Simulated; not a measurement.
A set of 12 reactions (ligand exchange), with CCSD(T)/CBS values in kJ/mol:

```csv
reaction,ΔE
`FCN[SiH2]F` + `O[SiH2]F` → `F[SiH2]O[SiH2]F` + `NCF`,-64.6
`OC[SiH2]O` + `O[Si](O)(O)S` → `O[SiH2]S[Si](O)(O)O` + CH₃OH,-96.2
`[CH3][AlH][O][SiH](F)F` + `B[SeH]` → `B[Se][AlH][CH3]` + `O[SiH](F)F`,42.8
`F[SiH]([SiH3])[SiH2]Cl` + `C=CN[SiH2]Cl` → `C=CN([SiH2]Cl)[SiH2]Cl` + `F[SiH2][SiH3]`,-63.4
`BC(C)O[SiH3]` + `C=CN[SiH3]` → `BN([SiH3])C=C` + `CCO[SiH3]`,-148.4
`[CH3][Zn][CH2]Cl` + `N=CO` → `[CH3][Zn][O]C=N` + `CCl`,-68.7
`F[SiH2][AlH][GeH3]` + `CO[SiH2]S` → `CO[SiH2]S[SiH2]F` + `[AlH2][GeH3]`,-77.9
`C[N](C)[MgH]` + CH₃SH → `C[S][MgH]` + `CNC`,-67.5
`[CH3][AlH][SiH2][SeH]` + PH₃ → `P[SeH]` + `[CH3][AlH][SiH3]`,49.0
`[CH3][AlH][O][SiH](F)F` + `[SH][GeH3]` → `[CH3][AlH][S][GeH3]` + `O[SiH](F)F`,41.6
`CN([SiH2]O)[SiH2]F` + `CNC` → `CN(C)[SiH2]O` + `CN[SiH2]F`,5.6
`CC(Cl)[SiH2]N` + `N[SiH](S)Cl` → `N[SiH2]S[SiH](N)Cl` + `CCCl`,-82.0
```

Isolated molecules relaxed with PBE0-D4/def2-TZVP; ΔE leaves out vibrations. CCSD(T)/CBS adds triple-zeta CCSD(T) − MP2 to the extrapolated MP2 energy (def2 sets, frozen cores). This one scheme is used for every species. DFT in def2-TZVPP. B3LYP here is the variant with VWN-RPA as its local correlation; programs differ in this. For Ge, Mg, Se outer-core shells are correlated without core-valence functions, which leaves a few kJ/mol of doubt a bond. Scalar relativity is left out up to krypton. Each species was taken in one conformer, which may not be the lowest. Close contacts that the SMILES don't draw, and that count in the energies: H···Al 1.94 Å in `B[Se][AlH][CH3]`.

Q: Give the mean, mean absolute and largest difference (level minus CCSD(T)/CBS, kJ/mol) for: PBE-D4, PBE0-D4, B3LYP-D4, ωB97X-V, B2PLYP, PBE, r2SCAN, PBE0, HF/def2-TZVPP, CCSD/def2-TZVPP, CCSD(T)/def2-TZVPP, HF/CBS(def2), MP2/CBS(def2), CCSD/CBS(def2). (An estimate is asked.)

A: The calculation gave: 
```
             level  mean  mean absolute  largest
            PBE-D4   1.8            7.9     24.5
           PBE0-D4   0.4            6.5     18.0
          B3LYP-D4   1.7            4.0     16.3
           ωB97X-V   1.8            3.2      8.6
            B2PLYP   2.2            4.4     14.6
               PBE   4.1            9.4     30.7
            r2SCAN   0.7            3.2     13.5
              PBE0   2.5            7.3     23.3
     HF/def2-TZVPP   3.0           11.4     43.2
   CCSD/def2-TZVPP   2.2            3.0     12.9
CCSD(T)/def2-TZVPP   0.8            1.6      5.5
      HF/CBS(def2)   3.1           12.3     45.9
     MP2/CBS(def2)  -3.3            4.2    -12.2
    CCSD/CBS(def2)   1.3            2.3      7.5
```

The largest T1 diagnostic in the set is 0.016, for `[CH3][Zn][O]C=N` (customary mark 0.02).

CCSD(T)/CBS is a level of theory with its own doubt, and the functionals carry their triple-zeta basis error, so these figures describe this set and don't rank the functionals.

Wall times of runs on species here (4 to 14 atoms): PBE-D4/def2-TZVPP single point (45 runs), 0.4 to 5.5 s each on 2 to 4 threads, plus one NVIDIA H100 GPU for 6 of the runs; PBE0-D4/def2-TZVPP single point (45 runs), 0.35 to 6.5 s each on 2 to 4 threads, plus one NVIDIA H100 GPU for 6 of the runs; B3LYP-D4/def2-TZVPP single point (45 runs), 0.5 to 9 s each on 2 to 4 threads, plus one NVIDIA H100 GPU for 6 of the runs; PBE0-D4/def2-TZVP relaxation (45 runs), 2.5 s to 3.3 min each on 2 to 4 threads, plus one NVIDIA H100 GPU for 8 of the runs; CCSD(T)/def2-TZVPP single point (43 runs), 1 s to 4.7 min each on 2 to 4 threads, plus one NVIDIA H100 GPU for 10 of the runs; PBE0-D4/def2-TZVP vibrational analysis (35 runs), 7.5 s to 4 min each on 2 to 4 threads, plus one NVIDIA H100 GPU for 5 of the runs. They ran on various AMD EPYC, Arm Neoverse and Intel Xeon processors (where recorded). Some hosts and some GPUs were shared, and the program was a development build.
